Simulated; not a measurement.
Calculated with an electronic-structure code (gas phase, PBE0-D4/def2-TZVP geometries, no zero-point term in ΔE). CBS: MP2 limit from def2 TZ/QZ plus the TZ coupled-cluster correction, frozen cores. For Ga outer-core shells are correlated without core-valence functions, which leaves a few kJ/mol of doubt a bond. Scalar relativity is left out up to krypton. Each species was taken in one conformer, which may not be the lowest.

`[OH][Ga]([F])[CH2][SiH3]` + `OB[SiH2][AlH2]` → `[OH][Ga]([OH])[F]` + `[AlH2][SiH2]BC[SiH3]`  (redistribution)

`[OH][Ga]([F])[CH2][SiH3]`:

```xyz
11

O     0.496   -1.178   -2.432
Ga   -0.434    0.020   -1.510
F    -1.004    1.303   -2.556
C    -0.849    0.069    0.390
Si    0.642    0.370    1.482
H     0.860   -1.890   -1.902
H    -1.301   -0.889    0.664
H    -1.595    0.853    0.541
H     1.628   -0.728    1.290
H     1.297    1.653    1.115
H     0.260    0.418    2.918
```

`OB[SiH2][AlH2]`:

Cartesian coordinates in Å:
```
O -0.278 -1.484 -1.827
B -0.353 -1.364 -0.481
Si -0.880 0.411 0.326
Al 1.176 1.647 0.839
H 0.011 -2.354 -2.119
H -0.050 -2.302 0.213
H -1.602 0.166 1.612
H -1.771 1.206 -0.568
H 2.130 1.151 2.010
H 1.616 2.921 -0.005
```

`[OH][Ga]([OH])[F]`:

Cartesian coordinates in Å:
```
O 0.790 -1.159 0.549
Ga -0.346 0.088 0.017
O 0.135 1.488 -0.940
F -2.027 -0.061 0.453
H 0.374 -1.856 1.061
H 1.074 1.499 -1.140
```

`[AlH2][SiH2]BC[SiH3]`:

Cartesian coordinates in Å:
```
Al 2.417 -0.818 2.128
Si 0.062 -0.921 1.426
B 0.168 -0.566 -0.535
C -0.012 0.835 -1.138
Si -1.855 0.952 -1.578
H 3.291 -2.134 2.302
H 3.104 0.596 2.365
H -0.508 -2.255 1.773
H -0.688 0.136 2.170
H 0.398 -1.488 -1.269
H 0.512 1.005 -2.084
H 0.152 1.675 -0.456
H -2.685 0.926 -0.347
H -2.091 2.231 -2.297
H -2.264 -0.173 -2.458
```

| level | ΔE (kJ/mol) |
| --- | --- |
| MP2/def2-TZVPP | 62.3 |
| MP2/CBS(def2) | 66.5 |

Task: What does CCSD(T)/CBS give? (Best estimate.)

Result: The calculation gave: +69.6 kJ/mol. The listed levels differ from it by -7.3, -3.1 kJ/mol.

Largest T1 diagnostic among the species: 0.015.

In def2-TZVPP, CCSD(T) changes the Hartree–Fock value by −4.7 kJ/mol (the triples alone add −0.9 kJ/mol) and MP2 changes it by −7.7 kJ/mol. The D4 term adds −4.3 kJ/mol with B3LYP and −2.5 kJ/mol with PBE0; it sums over pairs of atoms, weighted by their polarisabilities, and B3LYP, whose exchange is more repulsive, gets the larger term.

B3LYP here is the variant with VWN-RPA as its local correlation; programs differ in this.

CCSD(T)/CBS has its own doubt, a few kJ/mol and more with outer-core shells, so smaller differences from it don't rank the levels.

Wall times of runs on species here (6 to 15 atoms): PBE0-D4/def2-TZVPP single point (4 runs), 1.4 to 5.5 s each on 2 to 4 threads; PBE0-D4/def2-TZVP vibrational analysis (2 runs), 63 s to 1.8 min each on 2 threads; PBE0-D4/def2-TZVP relaxation (4 runs), 24 s to 2.6 min each on 2 to 4 threads; CCSD(T)/def2-TZVPP single point (4 runs), 28 s to 17 min each on 2 to 4 threads. They ran on AMD EPYC 9B45 or Arm Neoverse V2 (where recorded). Some hosts were shared, so the times are rough. The program was a development build.
